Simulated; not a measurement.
Species: Pa IV. Configuration: [Rn] 5f2. Method: scalar-relativistic Kohn-Sham, r2SCAN, spin-unpolarised, spherical densities, finite nucleus; meta-GGA in the generalised Kohn-Sham scheme; Fermi nuclear charge, rms radius 5.6995 fm; computed with a radial shooting solver on a logarithmic mesh with Libxc functionals.

Unscreened Slater integrals over Kohn-Sham orbitals (cm^-1). Empty in this configuration: 6d.

integral,value
"F0(5f,5f)",135140
"F2(5f,5f)",66401
"F4(5f,5f)",42875
"F6(5f,5f)",31277
"F0(5f,6p)",117470
"F2(5f,6p)",55416
"G2(5f,6p)",41001
"G4(5f,6p)",29678
"F0(5f,6s)",131730
"G3(5f,6s)",44916
"F0(5f,5d)",162930
"F2(5f,5d)",73646
"F4(5f,5d)",46317
"G1(5f,5d)",84569
"G3(5f,5d)",51855
"G5(5f,5d)",36846
"F0(5f,6d)",91743
"F2(5f,6d)",35059
"F4(5f,6d)",19978
"G1(5f,6d)",23803
"G3(5f,6d)",17632
"G5(5f,6d)",13242
"F0(6p,6p)",108370
"F2(6p,6p)",59612
"F0(6p,6s)",117370
"G1(6p,6s)",74276
"F0(6p,5d)",131710
"F2(6p,5d)",44343
"G1(6p,5d)",13502
"G3(6p,5d)",12801
"F0(6p,6d)",88098
"F2(6p,6d)",43196
"G1(6p,6d)",47281
"G3(6p,6d)",29986
"F0(6s,6s)",130410
"F0(6s,5d)",153540
"G2(6s,5d)",26783
"F0(6s,6d)",91943
"G2(6s,6d)",24349
"F0(5d,5d)",217530
"F2(5d,5d)",115320
"F4(5d,5d)",78443
"F0(5d,6d)",98134
"F2(5d,6d)",23031
"F4(5d,6d)",10114
"G0(5d,6d)",4387.8
"G2(5d,6d)",5735.0
"G4(5d,6d)",4906.3
"F0(6d,6d)",77186
"F2(6d,6d)",41648
"F4(6d,6d)",28104

Derived for the open shells (J is the average intra-shell exchange parameter used in DFT+U). 5f: F4/F2 = 0.646, F6/F2 = 0.471, J = (286 F2 + 195 F4 + 250 F6)/6435 = 5466 cm^-1.

Timing: the run behind this took 0.23 s (wall time) on one thread (processor not recorded).
